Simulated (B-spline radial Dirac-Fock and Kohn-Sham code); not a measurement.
**Binding energies of Bh⁶⁺ at several levels of theory**

System: Bh⁶⁺, [Rn] 5f14 6d1 (predicted ground configuration).

The density-functional columns are spherical, spin-unpolarised Dirac-Kohn-Sham results without Breit or QED terms: −ε is minus the orbital energy of the initial state and ΔSCF the difference of two total energies. The reference in the last column comes from ΔSCF Dirac-Fock with Breit, self-energy and vacuum polarisation, finite nucleus, configuration average. All numbers are from an atomic code on a B-spline grid, in eV; a selection of levels is shown. For the 1s level of heavy atoms much of the gap between ΔSCF and the reference is the Breit and QED part, -1273.1 eV here; for other levels the error of the functional can be larger.

| level | PBE −ε | PBE ΔSCF | LDA −ε | LDA ΔSCF | Dirac-Fock |
| --- | --- | --- | --- | --- | --- |
| 1s | 169318.6 | 170338.9 | 169199.3 | 170214.6 | 168917.8 |
| 2s | 33704.7 | 33906.0 | 33682.9 | 33884.6 | 33859.7 |
| 2p1/2 | 32764.6 | 33037.3 | 32752.5 | 33025.2 | 32814.5 |
| 2p3/2 | 24374.1 | 24559.3 | 24371.0 | 24556.4 | 24531.9 |
| 3s | 8958.0 | 9019.3 | 8952.2 | 9013.6 | 9089.3 |
| 3p1/2 | 8505.9 | 8573.7 | 8503.0 | 8570.9 | 8605.4 |
| 3p3/2 | 6498.7 | 6552.4 | 6498.2 | 6551.9 | 6609.8 |
| 3d3/2 | 5789.8 | 5855.2 | 5790.0 | 5855.6 | 5874.8 |
| 3d5/2 | 5427.4 | 5488.7 | 5427.8 | 5489.2 | 5517.9 |
| 4s | 2535.9 | 2563.2 | 2533.6 | 2560.9 | 2618.6 |
| 4p1/2 | 2318.6 | 2346.4 | 2317.6 | 2345.4 | 2388.6 |
| 4p3/2 | 1757.6 | 1781.4 | 1756.9 | 1780.9 | 1826.6 |
| 4d3/2 | 1417.7 | 1442.2 | 1417.8 | 1442.3 | 1470.8 |
| 4d5/2 | 1322.8 | 1346.4 | 1322.9 | 1346.6 | 1375.6 |
| 4f5/2 | 875.5 | 901.1 | 876.1 | 901.7 | 906.6 |
| 4f7/2 | 848.2 | 873.3 | 848.8 | 873.9 | 879.9 |
| 5s | 674.6 | 689.4 | 674.9 | 689.8 | 712.4 |
| 5p1/2 | 580.4 | 595.0 | 581.1 | 595.7 | 611.9 |
| 5p3/2 | 426.2 | 439.5 | 426.0 | 439.3 | 460.1 |
| 5d3/2 | 288.7 | 301.5 | 288.8 | 301.6 | 312.4 |
| 5d5/2 | 266.3 | 278.8 | 266.3 | 278.8 | 290.1 |
| 5f5/2 | 108.6 | 119.7 | 108.9 | 120.0 | 117.7 |
| 5f7/2 | 104.5 | 115.4 | 104.7 | 115.7 | 113.7 |
| 6s | 166.9 | 176.5 | 167.4 | 177.0 | 180.8 |
| 6p1/2 | 135.3 | 144.5 | 135.9 | 145.1 | 144.4 |
| 6p3/2 | 105.9 | 114.0 | 106.4 | 114.4 | 113.3 |
| 6d | 66.92 | 73.51 | 67.38 | 73.97 | 72.53 |

Q: Order the estimates of the K (1s) level by their distance from the Dirac-Fock value, nearest first.
A. LDA −ε
B. LDA ΔSCF
C. PBE ΔSCF
D. PBE −ε

A: A (281.5 eV), D (400.8 eV), B (1296.8 eV), C (1421.1 eV).

An eigenvalue near the reference for a deep level is a cancellation of errors: it lacks relaxation, carries self-interaction and omits Breit and QED terms.

Values without a named source are computed, but for edge energies of neutral atoms, which are taken from tables.

Time and hardware: one of the runs behind this took 23 s of wall time on one thread of Intel Xeon Platinum 8488C (Sapphire Rapids). The host was shared with other jobs, which can slow a run.
